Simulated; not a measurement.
Ideal-gas functions of C2H4BFO, SMILES `C=C(O)BF` at 298.15 K and 1 bar, from a frequency run at PBE0-D4/def2-TZVP.

Molar mass 73.86 g/mol, point group Cs (symmetry number 1), electronic degeneracy 1, moments of inertia 51.374, 132.946, 184.32 u Å². Harmonic wavenumbers (cm⁻¹, unscaled): 114, 202, 397, 418, 484, 565, 747, 838, 890, 899, 991, 1107, 1200, 1331, 1421, 1465, 1678, 2627, 3149, 3259, 3822.

Use S(trans) = R[1.5 ln M + 2.5 ln T − 1.1517]; rotational temperatures θ = 24.2544 K / I; S(rot) = R[ln(√π/σ · √(T³/θAθBθC)) + 1.5]; for each mode x = 1.438777 ν̃/T, S = R[x/(eˣ − 1) − ln(1 − e⁻ˣ)] and H = RT x/(eˣ − 1); 1 cm⁻¹ = 0.0119627 kJ/mol; R = 8.31446 J/(mol·K).

**Question.** By hand: the entropy, in J/(mol·K).

**Answer.** Translation 162.5. Rotation: θ = 0.4721, 0.1824, 0.1316 K, giving 106.9. Vibration, mode by mode: 13.39, 8.85, 4.07, 3.76, 2.93, 2.15, 1.07, 0.75, 0.61, 0.59, 0.41, 0.25, 0.17, 0.10, 0.07, 0.06, 0.02, 0.00, 0.00, 0.00, 0.00, in all 39.2. Electronic 0.0. Sum 308.6 J/(mol·K).

**Question.** By hand: H − E and G − E in kJ/mol, counted from the electronic energy.

**Answer.** Zero-point energy ½ × 27604 × 0.0119627 = 165.1; thermal vibration 7.0; translation, rotation and pV give 4 RT = 9.9. H − E = 182.0 kJ/mol, and G − E = 182.0 − 298.15 × 308.6/1000 = 90.0 kJ/mol.

Vibration gives 13 % of the entropy, 13.4 J/(mol·K) of it from the mode under 150 cm⁻¹: soft modes count most, and the harmonic formula is weakest for them. The sum counts one conformer and one mirror image; others add a mixing term.

Wall-clock times of runs on this molecule (9 atoms): PBE0-D4/def2-TZVP relaxation, 19 s; PBE0-D4/def2-TZVP vibrational analysis, 2 min. They ran on 2 threads of Arm Neoverse V2. The hosts were shared, and the program was a development build.
